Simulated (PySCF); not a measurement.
## Pu⁹²⁺: ionisation energy

Pu⁹²⁺ 1s2 (1S) → Pu⁹³⁺ 1s1 (2S), as a difference of total energies. All numbers are calculated (PySCF 2.14, the spin-free X2C one-electron Hamiltonian (Gaussian nucleus), in an even-tempered Gaussian basis (16 s from 350 bohr⁻², ratio 2.2; 7 p from 530 bohr⁻², ratio 2.4; 4 d from 1600 bohr⁻², ratio 2.4; 3 f from 2400 bohr⁻², ratio 2.4; 3 g from 3600 bohr⁻², ratio 2.4)). Correlated levels: nothing frozen; virtual orbitals above 40 to 60 times the deepest correlated orbital energy dropped. The calculations carry no spin-orbit coupling.

```csv
method,ionisation energy (eV)
UHF,136744.0
MP2 (all electrons),136746.8
SCS-MP2 (all electrons),136747.3
CCSD (all electrons),136746.8
```

**Question.** How much does correlation contribute at MP2 (all electrons)?

**Answer.** 136746.8 − (136744.0) = 2.8 eV, measured against UHF.

For this ion Breit and QED terms and the two-electron picture change, all absent here, outweigh the differences among the correlated methods.

With two correlated electrons CCSD is exact in that space.

For comparison: 136305.1 ± 2.4 eV (theoretical estimate listed by NIST; NIST Atomic Spectra Database, ionization energies).
